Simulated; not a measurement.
Reactions of C$_{2}$H$_{8}$AlB (`B[CH2][AlH][CH3]`).

Computed with an electronic-structure code on PBE0-D4/def2-TZVP structures; ΔE is electronic, products minus reactants. CBS: MP2 limit from def2 TZ/QZ plus the TZ coupled-cluster correction, frozen cores. This one scheme is used for every species. DFT in def2-TZVPP. def2 core potentials past Kr. For Br, Ge, Se, Zr outer-core shells are correlated without core-valence functions, which leaves a few kJ/mol of doubt a bond. Scalar relativity is left out up to krypton. Each species was taken in one conformer, which may not be the lowest. Close contacts that the SMILES don't draw, and that count in the energies: S···B 2.15 Å in `CBCS`; H···Al 1.94 Å in `B[Se][AlH][CH3]`; S···Al 2.50 Å in `[CH3][AlH][CH2]S`.

| reaction | PBE-D4 (kJ/mol) | r2SCAN-D4 (kJ/mol) | PBE0-D4 (kJ/mol) | CCSD(T)/CBS(def2) (kJ/mol) |
| --- | --- | --- | --- | --- |
| `B[CH2][AlH][CH3]` + `CBr` → `BCCBr` + `[CH3][AlH2]` | 88 | 88 | 84 | 80 |
| `B[CH2][AlH][CH3]` + `C[SiH2]F` → `[CH3][AlH][CH2][SiH2]F` + `BC` | 28 | 26 | 25 | 24 |
| `B[CH2][AlH][CH3]` + `CBCS` → `CBCSC` + `B[CH2][AlH2]` | 76 | 73 | 70 | 66 |
| `B[CH2][AlH][CH3]` + `B[SeH]` → `B[Se][AlH][CH3]` + `BC` | -87 | -90 | -90 | -92 |
| `B[CH2][AlH][CH3]` + `N[SiH](F)F` → `BN[SiH](F)F` + `[CH3][AlH][CH3]` | -85 | -86 | -86 | -89 |
| `B[CH2][AlH][CH3]` + `[SH][GeH3]` → `[CH3][AlH][S][GeH3]` + `BC` | -85 | -90 | -90 | -93 |
| `B[CH2][AlH][CH3]` + `COB(C)S` → `BB(C)OC` + `[CH3][AlH][CH2]S` | 178 | 184 | 180 | 183 |
| `B[CH2][AlH][CH3]` + `C[CH]([GeH3])Br` → `B[CH2][AlH][GeH3]` + `CC(C)Br` | -23 | -19 | -24 | -15 |
| `B[CH2][AlH][CH3]` + `[CH3][Zr]([OH])([F])[F]` → `B[CH2][AlH][OH]` + `[CH3][Zr]([CH3])([F])[F]` | 44 | 40 | 44 | 40 |
| `B[CH2][AlH][CH3]` + `[CH3][GeH2][CH2]N` → `[CH3][AlH][GeH2][CH3]` + `BCCN` | 32 | 36 | 30 | 36 |

Largest T1 diagnostic: 0.017, for `[CH3][Zr]([OH])([F])[F]`.

Wall times of runs on species here (5 to 14 atoms): PBE-D4/def2-TZVPP single point (29 runs), 1.3 to 5.5 s each on 2 to 4 threads; CCSD(T)/def2-TZVPP single point (29 runs), 1.9 s to 9.5 min each on 2 to 4 threads, plus one NVIDIA H100 GPU for 4 of the runs. They ran on various AMD EPYC, Arm Neoverse and Intel Xeon processors (where recorded). Some hosts and some GPUs were shared, and the program was a development build.
